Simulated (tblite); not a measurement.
Compound: C₆H₁₁BSSi.
Numbering: `[BH2:1][C:2]1=[CH:3][SiH2:4][C:5]([S:6][CH3:7])=[CH:8][CH2:9]1` (hydrogens: H10, H11 on B1; H12 on C3; H13, H14 on Si4; H15, H16, H17 on C7; H18 on C8; H19, H20 on C9)

Computed with GFN2-xTB (tblite), gas phase: L-BFGS steps from a force-field or distance-geometry start until the largest atomic force falls under 0.01 eV/Å.

Step 76: E = -669.0844 eV
```
atom  x, y, z in Å  |  force x, y, z in eV/Å
B1     -3.5335   -0.0697   -0.5223   -0.037   0.079  -0.046
C2     -2.0097   -0.0572   -0.2555   -0.022  -0.035   0.039
C3     -1.3114    1.0780   -0.4308    0.022  -0.024  -0.042
Si4     0.4993    1.2475   -0.0039    0.049  -0.052   0.059
C5      1.0115   -0.5638   -0.1083    0.001   0.018   0.039
S6      2.6680   -1.1020   -0.4427   -0.036  -0.021  -0.024
C7      3.6313    0.4276   -0.3354    0.093   0.091  -0.001
C8      0.0943   -1.5157    0.0823   -0.064   0.031  -0.082
C9     -1.3645   -1.2873    0.3384   -0.026  -0.078   0.040
H10    -4.2517   -0.7269    0.1333    0.064   0.021  -0.085
H11    -3.9669    0.6295   -1.3621   -0.011  -0.111   0.130
H12    -1.8352    1.9259   -0.8486    0.023   0.060  -0.017
H13     1.1622    2.1660   -0.9422   -0.026  -0.072   0.033
H14     0.7406    1.6887    1.3824   -0.015   0.062  -0.046
H15     3.5033    0.8884    0.6398   -0.025  -0.024  -0.021
H16     4.6680    0.1362   -0.4741    0.027  -0.017   0.025
H17     3.3415    1.1126   -1.1255   -0.015  -0.007   0.002
H18     0.3964   -2.5588    0.0359   -0.062   0.092   0.032
H19    -1.5379   -1.2382    1.4226    0.072  -0.008  -0.014
H20    -1.9106   -2.1701   -0.0056   -0.013  -0.006  -0.023
```

Step 77: E = -669.0871 eV
```
atom  x, y, z in Å  |  force x, y, z in eV/Å
B1     -3.5331   -0.0757   -0.5220   -0.024   0.059   0.003
C2     -2.0095   -0.0572   -0.2576   -0.037   0.004   0.026
C3     -1.3116    1.0786   -0.4341    0.004  -0.016  -0.013
Si4     0.4993    1.2476   -0.0028    0.017  -0.012   0.040
C5      1.0103   -0.5616   -0.1059    0.007  -0.005   0.040
S6      2.6670   -1.1019   -0.4332   -0.013  -0.025  -0.034
C7      3.6348    0.4269   -0.3330    0.032   0.023  -0.005
C8      0.0913   -1.5133    0.0771   -0.029   0.033  -0.078
C9     -1.3652   -1.2871    0.3359   -0.035  -0.030   0.022
H10    -4.2514   -0.7356    0.1293    0.069  -0.002  -0.060
H11    -3.9714    0.6231   -1.3531   -0.041  -0.041   0.041
H12    -1.8376    1.9306   -0.8442    0.046   0.017  -0.014
H13     1.1639    2.1622   -0.9419   -0.017  -0.058   0.012
H14     0.7460    1.6994    1.3781   -0.023   0.054  -0.026
H15     3.5108    0.8861    0.6411   -0.027   0.013   0.037
H16     4.6683    0.1335   -0.4766    0.080  -0.032   0.017
H17     3.3397    1.1088   -1.1210   -0.023   0.036  -0.042
H18     0.3930   -2.5543    0.0261   -0.040   0.033   0.031
H19    -1.5350   -1.2306    1.4191    0.063  -0.023   0.026
H20    -1.9146   -2.1686   -0.0035   -0.010  -0.027  -0.025
```

Step 78: E = -669.0888 eV
```
atom  x, y, z in Å  |  force x, y, z in eV/Å
B1     -3.5347   -0.0752   -0.5197   -0.053   0.006   0.035
C2     -2.0110   -0.0594   -0.2599   -0.025   0.040   0.019
C3     -1.3127    1.0768   -0.4389    0.007  -0.011   0.006
Si4     0.4990    1.2461   -0.0052   -0.018   0.009   0.015
C5      1.0101   -0.5612   -0.1047    0.011  -0.010   0.034
S6      2.6669   -1.1014   -0.4283    0.016  -0.007  -0.036
C7      3.6381    0.4280   -0.3293   -0.003  -0.022  -0.013
C8      0.0899   -1.5123    0.0723   -0.025   0.022  -0.059
C9     -1.3655   -1.2882    0.3351   -0.040   0.012  -0.001
H10    -4.2506   -0.7525    0.1192    0.092   0.025  -0.075
H11    -3.9774    0.6372   -1.3349   -0.050  -0.021   0.019
H12    -1.8390    1.9310   -0.8464    0.059  -0.016  -0.009
H13     1.1657    2.1555   -0.9465   -0.013  -0.044  -0.003
H14     0.7456    1.7059    1.3713   -0.024   0.056   0.001
H15     3.5172    0.8854    0.6456   -0.025   0.018   0.048
H16     4.6698    0.1307   -0.4766    0.080  -0.021   0.013
H17     3.3392    1.1101   -1.1154   -0.012   0.038  -0.044
H18     0.3919   -2.5521    0.0202   -0.030  -0.006   0.027
H19    -1.5309   -1.2234    1.4179    0.059  -0.037   0.048
H20    -1.9165   -2.1706    0.0020   -0.008  -0.030  -0.026
```

Step 79: E = -669.0912 eV
```
atom  x, y, z in Å  |  force x, y, z in eV/Å
B1     -3.5378   -0.0715   -0.5170   -0.014   0.004   0.001
C2     -2.0137   -0.0640   -0.2625   -0.011   0.084   0.005
C3     -1.3135    1.0711   -0.4455    0.013   0.008   0.031
Si4     0.4981    1.2429   -0.0068   -0.056   0.024  -0.017
C5      1.0106   -0.5618   -0.1011    0.006  -0.022   0.013
S6      2.6675   -1.1000   -0.4262    0.047   0.025  -0.034
C7      3.6423    0.4309   -0.3267   -0.043  -0.069  -0.013
C8      0.0885   -1.5126    0.0669   -0.015   0.007  -0.032
C9     -1.3661   -1.2909    0.3355   -0.039   0.057  -0.025
H10    -4.2484   -0.7672    0.1010    0.036  -0.024  -0.017
H11    -3.9875    0.6608   -1.3092   -0.038  -0.002   0.002
H12    -1.8386    1.9281   -0.8510    0.067  -0.048  -0.008
H13     1.1673    2.1446   -0.9515   -0.004  -0.022  -0.021
H14     0.7413    1.7128    1.3645   -0.021   0.063   0.039
H15     3.5194    0.8869    0.6484   -0.019   0.019   0.050
H16     4.6733    0.1292   -0.4722    0.065  -0.005   0.009
H17     3.3428    1.1138   -1.1123    0.004   0.024  -0.039
H18     0.3916   -2.5509    0.0137   -0.025  -0.044   0.018
H19    -1.5228   -1.2164    1.4183    0.046  -0.048   0.062
H20    -1.9194   -2.1751    0.0114    0.000  -0.028  -0.024
```

**Question.** Estimate the geometry and energy of step 80. (The exact step hangs on the optimiser's Hessian estimate; all steps are aligned on step 79, rigid shifts and turns removed.)

**Answer.** E = -669.0931 eV, largest force 0.122 eV/Å
```
atom  x, y, z in Å  |  force x, y, z in eV/Å
B1     -3.5429   -0.0691   -0.5111   -0.067  -0.076   0.026
C2     -2.0184   -0.0630   -0.2635    0.020   0.066   0.022
C3     -1.3134    1.0684   -0.4531   -0.003   0.016   0.051
Si4     0.4972    1.2410   -0.0120   -0.046   0.015  -0.037
C5      1.0118   -0.5625   -0.0968   -0.004  -0.018  -0.013
S6      2.6698   -1.0986   -0.4222    0.044   0.044  -0.029
C7      3.6472    0.4323   -0.3219   -0.027  -0.054   0.004
C8      0.0859   -1.5113    0.0607   -0.007  -0.018  -0.007
C9     -1.3687   -1.2893    0.3342   -0.008   0.060  -0.026
H10    -4.2474   -0.7991    0.0819    0.087   0.056  -0.064
H11    -3.9982    0.6867   -1.2775   -0.047  -0.003   0.009
H12    -1.8358    1.9267   -0.8574    0.052  -0.034  -0.020
H13     1.1713    2.1286   -0.9650   -0.002   0.001  -0.025
H14     0.7350    1.7214    1.3550   -0.016   0.072   0.057
H15     3.5297    0.8849    0.6576   -0.010  -0.009  -0.003
H16     4.6786    0.1267   -0.4729   -0.008   0.028   0.012
H17     3.3436    1.1219   -1.1025    0.033  -0.028   0.000
H18     0.3886   -2.5496    0.0083   -0.030  -0.054   0.008
H19    -1.5146   -1.2110    1.4185    0.025  -0.047   0.058
H20    -1.9247   -2.1746    0.0174    0.013  -0.016  -0.023
```

The energy changes by -0.0019 eV. The first-order estimate −F·Δx gives -0.0033 eV and the mean of the old and new forces, exact on a quadratic surface, -0.0018 eV. The step makes an angle of 80° with the force vector and moves no atom by more than 0.042 Å.

The cost below is that of the whole relaxation. Hardware: one thread, Arm Neoverse N1 (aarch64), on a shared host. Cost: 2.8 s wall.
